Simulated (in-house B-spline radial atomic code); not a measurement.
Inner levels of livermorium as electrons are removed. A shift is the extra binding of the orbital against the neutral atom ([Rn] 5f14 6d10 7s2 7p4). Computed with a radial B-spline atomic code at the basis-set limit: non-relativistic Hartree-Fock, average of the configuration, point nuclei.

For ions that NIST doesn't list, the configuration is carried over from the isoelectronic series.

This level leaves out relativity, spin-orbit splitting included, which matters for heavy ions.

```csv
ion,configuration,shift of 3d (eV),shift of 3p (eV),shift of 4s (eV),radius of 3d (bohr),radius of 3p (bohr),radius of 4s (bohr),Σ<r²> (bohr²),change of density at nucleus (bohr⁻³)
Lv54+,[Kr] 4d10 4f14 5s2,2188.52,2172.94,2050.89,0.10672,0.12419,0.26487,2.9548,1006.82
Lv55+,[Kr] 4d10 4f14 5s1,2254.32,2237.84,2109,0.1067,0.12417,0.26493,2.704,-567.75
Lv56+,[Kr] 4d10 4f14,2320.58,2303.19,2167.46,0.10668,0.12415,0.26476,2.4568,-2174.16
Lv57+,[Kr] 4d10 4f13,?,?,?,?,?,?,?,?
Lv58+,[Kr] 4d10 4f12,?,?,?,?,?,?,?,?
Lv59+,[Kr] 4d10 4f11,2665.01,2643.69,2437.66,0.10646,0.12391,0.26196,2.2198,-1849.81
Lv60+,[Kr] 4d10 4f10,2782.35,2759.58,2529.12,0.10638,0.12382,0.26103,2.1445,-1737.35
Lv61+,[Kr] 4d10 4f9,2900.94,2876.65,2621.27,0.1063,0.12373,0.2601,2.0709,-1622.7
Lv62+,[Kr] 4d10 4f8,3020.78,2994.9,2714.11,0.10622,0.12364,0.25918,1.999,-1505.89
Lv63+,[Kr] 4d10 4f7,3141.86,3114.32,2807.64,0.10614,0.12355,0.25825,1.9288,-1386.89
Lv64+,[Kr] 4d10 4f6,3264.18,3234.9,2901.84,0.10605,0.12346,0.25733,1.8602,-1265.72
Lv65+,[Kr] 4d10 4f5,3387.73,3356.64,2996.72,0.10597,0.12336,0.25641,1.793,-1142.4
Lv66+,[Kr] 4d10 4f4,3512.5,3479.53,3092.27,0.10588,0.12326,0.2555,1.7274,-1016.87
Lv67+,[Kr] 4d10 4f3,3638.5,3603.57,3188.5,0.10578,0.12316,0.25459,1.6632,-889.18
Lv68+,[Kr] 4d10 4f2,?,?,?,?,?,?,?,?
Lv69+,[Kr] 4d10 4f1,3894.15,3855.06,3382.95,0.10559,0.12295,0.25277,1.539,-627.25
Lv70+,[Kr] 4d10,4023.79,3982.49,3481.18,0.10549,0.12284,0.25187,1.4789,-493.01
Lv71+,[Kr] 4d9,4145.69,4101.4,3573.56,0.10549,0.12272,0.25114,1.4076,-338.07
Lv72+,[Kr] 4d8,4268.44,4221.1,3666.44,0.1054,0.12261,0.25041,1.3374,-181.26
```

(1) Fill in the row of Lv57+.

(2) Fill in the row of Lv58+.

(3) Fill in the row of Lv68+.

Answers

(1) shift of 3d (eV): 2434.12; shift of 3p (eV): 2415.49; shift of 4s (eV): 2256.82; radius of 3d (bohr): 0.10661; radius of 3p (bohr): 0.12407; radius of 4s (bohr): 0.26383; Σ<r²> (bohr²): 2.3759; change of density at nucleus (bohr⁻³): -2068.21.

(2) shift of 3d (eV): 2548.94; shift of 3p (eV): 2528.99; shift of 4s (eV): 2346.89; radius of 3d (bohr): 0.10654; radius of 3p (bohr): 0.12399; radius of 4s (bohr): 0.26289; Σ<r²> (bohr²): 2.2969; change of density at nucleus (bohr⁻³): -1960.1.

(3) shift of 3d (eV): 3765.72; shift of 3p (eV): 3728.75; shift of 4s (eV): 3285.39; radius of 3d (bohr): 0.10569; radius of 3p (bohr): 0.12306; radius of 4s (bohr): 0.25368; Σ<r²> (bohr²): 1.6004; change of density at nucleus (bohr⁻³): -759.3.

Cost: 20 timed runs behind this needed 0.05 to 0.14 s of wall time each (median 0.08 s), on one thread (processor not recorded).
